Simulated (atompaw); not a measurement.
Cf (Z = 98): PAW (atompaw) pseudisation with LDA (PW92), scalar-relativistic reference atom.

| Property | Result |
| --- | --- |
| Element | Cf (Z = 98) |
| Generator | atompaw 4.2.0.5 |
| Type | PAW |
| Functional | LDA (PW92) |
| Relativity | scalar-relativistic |
| Frozen core | [Xe] 4f14 5d10 |
| Valence charge | 20 |
| Reference configuration | 5f9.5 6s2 6p6 6d0.5 7s2 7p0 |
| Partial waves | 6s (bound): rc 1.85 bohr; 7s (bound): rc 3.00 bohr; 6p (bound): rc 2.10 bohr; 7p (bound, empty): rc 3.00 bohr; 6d (bound): rc 3.00 bohr; 6d channel at 1.95 Ry: rc 3.00 bohr; 5f (bound): rc 1.55 bohr; 5f channel at 0.5 Ry: rc 1.55 bohr |
| Local potential | bessel scheme, radius 1.95 bohr |
| Core correction | smooth core density matched at 2.35 bohr |
| Augmentation charge | sinc compensation charge, radius 2.80 bohr; PAW radius 3.00 bohr; waves and projectors: modrrkj vanderbiltortho |

Poles of the logarithmic derivatives, all-electron (AE) and pseudo (PS). s: poles at -4.3, 1.9 (AE) and -4.3, 1.9 (PS) Ry. p: poles at -1.8, 3.8 (AE) and -1.8, 3.9 (PS) Ry. d: poles at 0.8 (AE) and 0.5 (PS) Ry. f: poles at -0.4, 3.7 (AE) and -0.4 (PS) Ry. Test radius 3.01 bohr.

- Cutoffs needed: 60 Ry and 120 Ry (the cutoffs (Ry, on a coarse ladder) from which the occupation-weighted sum of valence levels, in a spherical-Bessel basis at the reference potential, stays within 10 and 1 mRy of its value at 400 Ry)
- Ghost test: no extra level below or beside the all-electron valence levels (s, p, d, f tested) (spherical-Bessel basis up to 400 Ry, 20 bohr box)
- Lowest eigenvalue of the overlap operator: 0.03 (f channel)
- Overlap eigenvalues printed by atompaw (projector basis): 0.0129, 0.378, 0.952, 2.12, 7.34, 17.1, 33.9, 330
- Share of each valence orbital outside the PAW sphere: 6s 0 %, 7s 70 %, 6p 2 %, 7p 95 %, 6d 51 %, 5f 1 %

Cost: the atompaw run behind this needed 8.9 s (wall time) on one thread (processor not recorded).
